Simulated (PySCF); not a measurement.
Species: C₆H₇N.
Numbering: `[CH:1]#[C:2][CH2:3][CH2:4][CH2:5][C:6]#[N:7]` (hydrogens: H8 on C1; H9, H10 on C3; H11, H12 on C4; H13, H14 on C5)

The same species was optimised twice, with GFN2-xTB and with PBE0-D3(BJ)/def2-SVP (PySCF), and the same property calculations (PySCF, gas phase) were run on both structures.

| coordinate | GFN2-xTB | PBE0-D3(BJ)/def2-SVP | change |
| --- | --- | --- | --- |
| C5–C6 (Å) | 1.440 | 1.458 | +0.018 |
| C1≡C2 (Å) | 1.197 | 1.211 | +0.014 |
| C6≡N7 (Å) | 1.143 | 1.157 | +0.014 |
| C2–C3 (Å) | 1.449 | 1.458 | +0.009 |
| C4–C5 (Å) | 1.534 | 1.530 | -0.004 |
| C3–C4 (Å) | 1.533 | 1.531 | -0.002 |
| C3–C4–C5 (°) | 111.4 | 113.3 | +1.9 |
| C2–C3–C4 (°) | 111.2 | 113.1 | +1.9 |
| C4–C5–C6 (°) | 110.8 | 112.7 | +1.9 |
| C1–C2–C3 (°) | 177.8 | 178.4 | +0.6 |
| C5–C6–N7 (°) | 178.5 | 178.3 | -0.2 |
| C2–C3–C4–C5 (°) | 65 | 61 | -4 |
| C3–C4–C5–C6 (°) | 66 | 63 | -3 |

Rotational constants: A = 5081, B = 1522, C = 1426 MHz (GFN2-xTB) against A = 4675, B = 1549, C = 1409 MHz (PBE0-D3(BJ)/def2-SVP). Point groups within 0.08 Å: C1 and C1.

On the GFN2-xTB structure: HOMO (eV) -8.10 [PBE0/pcSseg-1]; LUMO (eV) 0.55 [PBE0/pcSseg-1]; dipole (D) 3.78 [PBE0/pcSseg-1]; GIAO shielding of C1 (ppm) 109.9 [PBE0/pcSseg-1]; GIAO shielding of C2 (ppm) 99.3 [PBE0/pcSseg-1]; GIAO shielding of C3 (ppm) 167.9 [PBE0/pcSseg-1]; GIAO shielding of C4 (ppm) 156.7 [PBE0/pcSseg-1]; GIAO shielding of C5 (ppm) 171.3 [PBE0/pcSseg-1]; GIAO shielding of C6 (ppm) 63.0 [PBE0/pcSseg-1]; GIAO shielding of N7 (ppm) -32.3 [PBE0/pcSseg-1].

**Question.** What do these properties become on the PBE0-D3(BJ)/def2-SVP structure?

**Answer.** 
| property | level | on GFN2-xTB | on PBE0-D3(BJ)/def2-SVP | change |
| --- | --- | --- | --- | --- |
| HOMO (eV) | PBE0/pcSseg-1 | -8.10 | -8.02 | +0.08 |
| LUMO (eV) | PBE0/pcSseg-1 | 0.55 | 0.44 | -0.11 |
| dipole (D) | PBE0/pcSseg-1 | 3.78 | 3.86 | +0.08 |
| energy, GFN2-xTB geometry as zero (kcal/mol) | PBE0/pcSseg-1 | 0.0 | -0.7 | -0.7 |
| GIAO shielding of C1 (ppm) | PBE0/pcSseg-1 | 109.9 | 107.4 | -2.5 |
| GIAO shielding of C2 (ppm) | PBE0/pcSseg-1 | 99.3 | 99.4 | +0.1 |
| GIAO shielding of C3 (ppm) | PBE0/pcSseg-1 | 167.9 | 166.4 | -1.5 |
| GIAO shielding of C4 (ppm) | PBE0/pcSseg-1 | 156.7 | 157.1 | +0.4 |
| GIAO shielding of C5 (ppm) | PBE0/pcSseg-1 | 171.3 | 168.6 | -2.7 |
| GIAO shielding of C6 (ppm) | PBE0/pcSseg-1 | 63.0 | 60.7 | -2.3 |
| GIAO shielding of N7 (ppm) | PBE0/pcSseg-1 | -32.3 | -40.5 | -8.2 |

The heavy atoms differ by 0.073 Å rms after alignment. Among bonds between heavy atoms C5–C6 changes most (+0.018 Å). Changes are differences of the printed values. Neither structure is proved a minimum here.

Shape of the structure used: `[CH:1]#[C:2][CH2:3][CH2:4][CH2:5][C:6]#[N:7]`: C2–C3–C4–C5 61°, C3–C4–C5–C6 63°.

Wall-clock times with 14 atoms in the input: PBE0/pcSseg-1 NMR shielding (2 runs), 18 to 21 s each; PBE0-D3(BJ)/def2-SVP geometry optimisation, 53 s. They ran on one thread (processor not recorded). Each time covers all that its run computed.
